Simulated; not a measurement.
Reaction (ligand exchange at a Ga–N bond): `[GaH2][N]1BC1` + `PP` → `P[PH][GaH2]` + `B1CN1`

Computed with an electronic-structure code on PBE0-D4/def2-TZVP structures; ΔE is electronic, products minus reactants. CBS: MP2 limit from def2 TZ/QZ plus the TZ coupled-cluster correction, frozen cores. This one scheme is used for every species. DFT in def2-TZVPP. For Ga outer-core shells are correlated without core-valence functions, which leaves a few kJ/mol of doubt a bond. Scalar relativity is left out up to krypton. One conformer a species, not always the lowest.

CCSD(T)/CBS gives +16.2 kJ/mol.

Problem. Another level gave +29.7 kJ/mol. Which?
A. PBE-D4/def2-TZVPP
B. BLYP/def2-TZVPP
C. PBE0/def2-TZVPP
D. LDA (SPW92)/def2-TZVPP

Solution. B. BLYP 29.7, LDA (SPW92) -8.0, PBE-D4 3.1, PBE0 7.7 kJ/mol.

Largest T1 diagnostic among the species: 0.014.

In def2-TZVPP, CCSD(T) changes the Hartree–Fock value by −27.4 kJ/mol (the triples alone add −5.1 kJ/mol) and MP2 changes it by −29.1 kJ/mol. At CCSD(T), def2-SVP lies +17.1 kJ/mol from the extrapolated value and def2-TZVPP +7.5 kJ/mol. Leaving LDA and LC-ωPBE aside and taking each functional with its dispersion term where it has one, the values, not all of them listed here, spread over 24.4 kJ/mol, from PBE-D4 to CAM-B3LYP-D4. LDA lies −13.9 kJ/mol from PBE without D4.

CCSD(T)/CBS has its own doubt, a few kJ/mol and more with outer-core shells, so smaller differences from it don't rank the levels.

Wall-clock times of runs on species here (6 to 9 atoms): CCSD(T)/def2-SVP single point (4 runs), 0.45 to 7.5 s each; CAM-B3LYP-D4/def2-TZVPP single point (4 runs), 1.1 to 4.7 s each; B3LYP-D4/def2-TZVPP single point (4 runs), 1.2 to 7 s each; PBE0-D4/def2-TZVP vibrational analysis (4 runs), 17 s to 3.1 min each. They ran on 2 threads of various Arm Neoverse and Intel Xeon processors (where recorded). Some hosts were shared with other jobs. The program was a development build.
